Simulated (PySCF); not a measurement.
Isomers of C8H11N, mass 121.089 u with the commonest isotopes. Method used: PBE0-D3(BJ)/def2-SVP geometry optimisation, gas phase (PySCF). One conformer each, none proved a minimum here; rigid rotors.

Problem. Order these by dipole moment, largest first.
A. `[CH3:1][N:2]([CH3:3])[C@@:4]12[CH:5]=[CH:6][C@H:7]3[C@@H:8]1[C@@H:9]23` with C1–N2–C4–C5 -66°
B. `[CH3:1][NH:2][c:3]1[cH:4][cH:5][c:6]([CH3:7])[cH:8][cH:9]1` with C1–N2–C3–C4 -170° (N-methyl-p-toluidine)
C. `N#C[C@@H]1C[C@@H]2CC[C@H]1C2`

Solution. C (4.14 D), B (1.68 D), A (0.47 D).

Problem. Order these by rotational constant A, largest first.
A. `[CH3:1][NH:2][c:3]1[cH:4][cH:5][c:6]([CH3:7])[cH:8][cH:9]1` with C1–N2–C3–C4 -170°
B. `[CH3:1][N:2]([CH3:3])[C@@:4]12[CH:5]=[CH:6][C@H:7]3[C@@H:8]1[C@@H:9]23` with C1–N2–C4–C5 -66°
C. `N#C[C@@H]1C[C@@H]2CC[C@H]1C2`
D. `[CH3:1][c:2]1[cH:3][cH:4][c:5]([CH2:6][NH2:7])[cH:8][cH:9]1` with C4–C5–C6–N7 -88°, C5–C6–N7–H -57° and 58° (4-methylbenzylamine)

Solution. A (4737 MHz), D (4411 MHz), B (3365 MHz), C (3009 MHz).

Problem. Order these by out-of-plane moment Σ m c² = (Ia + Ib − Ic)/2, largest first.
A. `N#C[C@H]1[C@@H]2C[C@H](C1)CC2`
B. `[CH3:1][N:2]([CH3:3])[C@@:4]12[CH:5]=[CH:6][C@H:7]3[C@@H:8]1[C@@H:9]23` with C1–N2–C4–C5 -66°
C. `[CH3:1][NH:2][c:3]1[cH:4][cH:5][c:6]([CH3:7])[cH:8][cH:9]1` with C1–N2–C3–C4 -170°
D. `[CH3:1][c:2]1[cH:3][cH:4][c:5]([CH2:6][NH2:7])[cH:8][cH:9]1` with C4–C5–C6–N7 -88°, C5–C6–N7–H -57° and 58°

Solution. A (71.56 u·Å²), B (66.99 u·Å²), D (22.65 u·Å²), C (3.49 u·Å²).

| SMILES | point group | Ia (u·Å²) | Ib (u·Å²) | Ic (u·Å²) | κ | μa (D) | μb (D) | μc (D) |
| --- | --- | --- | --- | --- | --- | --- | --- | --- |
| CNc1ccc(C)cc1 | – | 106.69 | 524.20 | 623.91 | -0.92 | 1.59 | 0.35 | 0.41 |
| N#C[C@@H]1C[C@@H]2CC[C@H]1C2 | C1 | 167.97 | 353.12 | 377.98 | -0.89 | 3.85 | 1.21 | 0.93 |
| CN(C)[C@@]12C=C[C@H]3[C@@H]1[C@H]32 | Cs | 150.19 | 372.93 | 389.13 | -0.95 | 0.30 | 0.36 | 0.00 |
| Cc1ccc(CN)cc1 | Cs | 114.58 | 539.44 | 608.72 | -0.94 | 1.55 | 0.00 | 0.45 |

Time and hardware: 4 timed runs behind this (PBE0-D3(BJ)/def2-SVP geometry optimisation; inputs of 20 atoms) took 66 s to 3.2 min of wall time each, on one thread (processor not recorded).
